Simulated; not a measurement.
The gradient vanishes at this geometry of C2H5O (charge +1), reached from a start meant as [C2H5O]+.

```xyz
8

C      0.9068    -0.2030     0.0525
C     -1.7566     0.1322    -0.1801
O     -0.4958     0.5286     0.0965
H      1.2785    -0.1504     1.0803
H      1.4940     0.3679    -0.6732
H      0.6523    -1.2137    -0.2774
H     -0.4440     1.4744     0.3860
H     -1.6352    -0.9361    -0.4845
```
Charge +1, spin multiplicity 1.

Question: Minimum or saddle, according to PBE/def2-TZVP, restricted as run?

Answer: Minimum. Modes (cm⁻¹): 103, 377, 462, 579, 942, 986 (the lowest ones). Another start of this set ends 99.9 kcal/mol lower at this level (the intended structure, SMILES CC=[OH+]; Cs). The multiplicity was held at 1; other spin states were not compared, and one may lie lower.
